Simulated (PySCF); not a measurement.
# Ionisation energy of Md⁵⁸⁺ by level of theory

Md⁵⁸⁺ [Kr] 4d7 (4F) → Md⁵⁹⁺ [Kr] 4d6 (5D), as a difference of total energies. Calculation: PySCF 2.14, in an uncontracted even-tempered set (18 s from 8.6 bohr⁻², ratio 2.5; 14 p from 11 bohr⁻², ratio 2.5; 8 d from 11 bohr⁻², ratio 2.5; 4 f from 51 bohr⁻², ratio 2.7; 3 g from 77 bohr⁻², ratio 2.7); scalar relativity by spin-free X2C-1e. Correlated levels: outer shells: [Ar] 3d10 frozen; virtual orbitals above 40 to 60 times the deepest correlated orbital energy dropped. The calculations carry no spin-orbit coupling.

```tsv
method	ionisation energy (eV)
UHF	3793.4
LDA	3795.3
PBE	3795.7
PBE0	3795.7
r2SCAN	3795.5
MP2 (outer shells)	3793.7
SCS-MP2 (outer shells)	3793.8
```

Spin-orbit coupling is strong in these open shells (close to jj coupling). The scalar numbers leave it out and a first-order estimate fails, so it can dominate the gap to the real levels.

Breit and QED terms and the two-electron picture change are absent.

For comparison: 3762 ± 6 eV (theoretical estimate listed by NIST; NIST Atomic Spectra Database, ionization energies).
